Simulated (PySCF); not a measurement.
**Radial density of Pu⁶¹⁺ (plutonium, charge +61)**

TPSSh, [Ar] 3d10 4s2 4p3, high-spin 4S determinant. Computed with PySCF 2.14 in an even-tempered Gaussian basis (17 s from 9.8 bohr⁻², ratio 2.5; 11 p from 13 bohr⁻², ratio 2.5; 7 d from 23 bohr⁻², ratio 2.5; 4 f from 60 bohr⁻², ratio 2.7; 4 g from 89 bohr⁻², ratio 2.7), with the non-relativistic Hamiltonian (point nucleus).

```json
{"r (bohr)": "0.000268", "4πr²ρ (e/bohr)": "0.5170", "4πr²(ρα − ρβ)": "0.0000"}
{"r (bohr)": "0.000451", "4πr²ρ (e/bohr)": "1.413", "4πr²(ρα − ρβ)": "0.0000"}
{"r (bohr)": "0.000759", "4πr²ρ (e/bohr)": "3.774", "4πr²(ρα − ρβ)": "0.0000"}
{"r (bohr)": "0.00128", "4πr²ρ (e/bohr)": "9.687", "4πr²(ρα − ρβ)": "0.0002"}
{"r (bohr)": "0.00215", "4πr²ρ (e/bohr)": "23.27", "4πr²(ρα − ρβ)": "0.0013"}
{"r (bohr)": "0.00361", "4πr²ρ (e/bohr)": "50.04", "4πr²(ρα − ρβ)": "0.0093"}
{"r (bohr)": "0.00608", "4πr²ρ (e/bohr)": "89.54", "4πr²(ρα − ρβ)": "0.0591"}
{"r (bohr)": "0.0102", "4πr²ρ (e/bohr)": "120.0", "4πr²(ρα − ρβ)": "0.3173"}
{"r (bohr)": "0.0172", "4πr²ρ (e/bohr)": "115.3", "4πr²(ρα − ρβ)": "1.2545"}
{"r (bohr)": "0.0289", "4πr²ρ (e/bohr)": "127.7", "4πr²(ρα − ρβ)": "2.7783"}
{"r (bohr)": "0.0486", "4πr²ρ (e/bohr)": "170.8", "4πr²(ρα − ρβ)": "1.3038"}
{"r (bohr)": "0.0818", "4πr²ρ (e/bohr)": "135.1", "4πr²(ρα − ρβ)": "1.5813"}
{"r (bohr)": "0.138", "4πr²ρ (e/bohr)": "147.7", "4πr²(ρα − ρβ)": "4.1226"}
{"r (bohr)": "0.231", "4πr²ρ (e/bohr)": "43.07", "4πr²(ρα − ρβ)": "5.8793"}
{"r (bohr)": "0.389", "4πr²ρ (e/bohr)": "16.05", "4πr²(ρα − ρβ)": "9.3317"}
{"r (bohr)": "0.655", "4πr²ρ (e/bohr)": "0.1568", "4πr²(ρα − ρβ)": "0.0598"}
```

A non-relativistic calculation at this Z misses sizeable relativistic shifts. Spin-orbit coupling, which splits the p, d and f shells strongly at this Z, is absent. Spin-orbit coupling is strong in this species (close to jj coupling), so the high-spin LS determinant is a model state, not a physical level.
